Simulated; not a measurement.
`C#C[SiH2]P` + `N[SiH3]` → `[SiH3]NP` + `C#C[SiH3]` at 500 K and 1 bar (cleavage of the P–Si bond).

Calculated with an electronic-structure code (gas phase, PBE0-D4/def2-TZVP geometries, no zero-point term in ΔE). CCSD(T)/CBS adds triple-zeta CCSD(T) − MP2 to the extrapolated MP2 energy (def2 sets, frozen cores). This one scheme is used for every species. Each species was taken in one conformer, which may not be the lowest.

```json
{"species": "`C#C[SiH2]P`", "CCSD(T)/CBS energy (Eh)": "-709.06864", "H − E (kJ/mol)": "185.0", "S (J/(mol·K))": "391.8"}
{"species": "`N[SiH3]`", "CCSD(T)/CBS energy (Eh)": "-346.80422", "H − E (kJ/mol)": "161.3", "S (J/(mol·K))": "303.9"}
{"species": "`[SiH3]NP`", "CCSD(T)/CBS energy (Eh)": "-688.33766", "H − E (kJ/mol)": "194.3", "S (J/(mol·K))": "369.3"}
{"species": "`C#C[SiH3]`", "CCSD(T)/CBS energy (Eh)": "-367.52081", "H − E (kJ/mol)": "145.9", "S (J/(mol·K))": "311.6"}
```

H − E and S are ideal-gas, rigid-rotor, harmonic terms from PBE0-D4/def2-TZVP, for one conformer and one mirror image of each species. 1 Eh = 2625.50 kJ/mol, R = 8.31446 J/(mol·K).

**Question.** By hand: ΔE, ΔH, ΔS and ΔG.

**Answer.** ΔE = (-688.33766) + (-367.52081) − (-709.06864) − (-346.80422) = 0.01439 Eh = 37.8 kJ/mol. Δ(H − E) = 194.3 + 145.9 − 185.0 − 161.3 = -6.1, so ΔH = 31.7 kJ/mol. ΔS = 369.3 + 311.6 − 391.8 − 303.9 = -14.8 J/(mol·K). ΔG = 31.7 − 500 × (-14.8)/1000 = 39.1 kJ/mol.

**Question.** By hand: the equilibrium constant, and the temperature at which ΔG would vanish if ΔH and ΔS stayed fixed.

**Answer.** log₁₀ K = −ΔG/(RT ln 10) = -4.1. ΔH and −TΔS have one sign here, so there is no such temperature.

The number of gas molecules stays the same, so ΔS is small and ΔH decides. A doubt of 5 kJ/mol in ΔE shifts log₁₀ K by 0.5 here. Other conformers and mirror images would add mixing entropy, several J/(mol·K) or more a flexible species. These are equilibria of isolated gas molecules and say nothing of rates. Largest T1 diagnostic: 0.014 (customary marks: 0.02 for closed shells, 0.045 for open ones).

Wall times of runs on species here (7 to 9 atoms): PBE0-D4/def2-TZVP relaxation (4 runs), 4 to 33 s each; PBE0-D4/def2-TZVP vibrational analysis (4 runs), 15 s to 2.7 min each. They ran on 2 to 4 threads of Arm Neoverse V1 or Arm Neoverse V2 (where recorded). Some hosts were shared, so the times are rough. The program was a development build.
